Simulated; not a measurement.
Consider the formal exchange of groups at the Se–C bond: `[OH][AlH][CH2][SeH]` + `CC(F)F` → `CC(F)(F)[SeH]` + `[CH3][AlH][OH]`.

Calculated with an electronic-structure code (gas phase, PBE0-D4/def2-TZVP geometries, no zero-point term in ΔE). CCSD(T)/CBS is the MP2 limit (def2-TZVPP, def2-QZVPP) plus CCSD(T) − MP2 in def2-TZVPP, frozen cores. Functionals use def2-TZVPP. HSE06 is defined as in plane-wave codes. For Se outer-core shells are correlated without core-valence functions, which leaves a few kJ/mol of doubt a bond. Scalar relativity is left out up to krypton. One conformer a species, not always the lowest. Close contacts that the SMILES don't draw, and that count in the energies: Se···Al 2.72 Å in `[OH][AlH][CH2][SeH]`.

Q: Is it downhill or uphill in electronic energy at CCSD(T)/CBS, and by how much? (Estimate.)

A: Computed: Uphill: ΔE = +18.6 kJ/mol.

Q: What do these levels give: LDA (SPW92), revPBE-D4, r2SCAN0-D4, HSE06-D4, BLYP, HSE06, CCSD(T)/def2-SVP, SCS-MP2/def2-TZVPP, CCSD/def2-TZVPP, CCSD(T)/def2-TZVPP, HF/def2-QZVPP, MP2/def2-QZVPP? (Estimate.)

A: the program gave: LDA (SPW92) 10.0, revPBE-D4 13.5, r2SCAN0-D4 18.8, HSE06-D4 19.1, BLYP 9.5, HSE06 18.8, CCSD(T)/def2-SVP 17.2, SCS-MP2/def2-TZVPP 20.5, CCSD/def2-TZVPP 20.4, CCSD(T)/def2-TZVPP 19.8, HF/def2-QZVPP 22.9, MP2/def2-QZVPP 19.5 kJ/mol.

Q: What do rigid-rotor, harmonic-oscillator terms from PBE0-D4/def2-TZVP frequencies (298.15 K, 1 bar) make of the CCSD(T)/CBS value? (An estimate is asked.)

A: the program gave: ΔZPE = -6.8 kJ/mol, ΔH = +13.4 kJ/mol, ΔS = 10 J/(mol·K), ΔG = +10.4 kJ/mol. Modes under 50 cm⁻¹ make the entropy rough.

Largest T1 diagnostic among the species: 0.011.

From r2SCAN to r2SCAN0 (25 % exact exchange), in def2-TZVPP and without D4, ΔE moves by +4.4 kJ/mol. Leaving LDA and LC-ωPBE aside and taking each functional with its dispersion term where it has one, the values, not all of them listed here, spread over 12.4 kJ/mol, from BLYP-D4 to PBE-QIDH. LDA lies −4.2 kJ/mol from PBE without D4.

Wall-clock times of runs on species here (8 to 9 atoms): BLYP-D4/def2-TZVPP single point (4 runs), 1.1 to 2.6 s each; PBE-D4/def2-TZVPP single point (4 runs), 1.5 to 3.1 s each; PBE0-D4/def2-TZVPP single point (4 runs), 2 to 3.4 s each; r2SCAN0-D4/def2-TZVPP single point (4 runs), 2.6 to 6.5 s each; PBE0-D4/def2-TZVP relaxation (4 runs), 15 to 23 s each; PBE0-D4/def2-TZVP vibrational analysis (4 runs), 83 s to 2 min each. They ran on 2 to 4 threads of Arm Neoverse V1 or Intel Xeon Platinum 8581C (where recorded). Some hosts were shared with other jobs. The program was a development build.
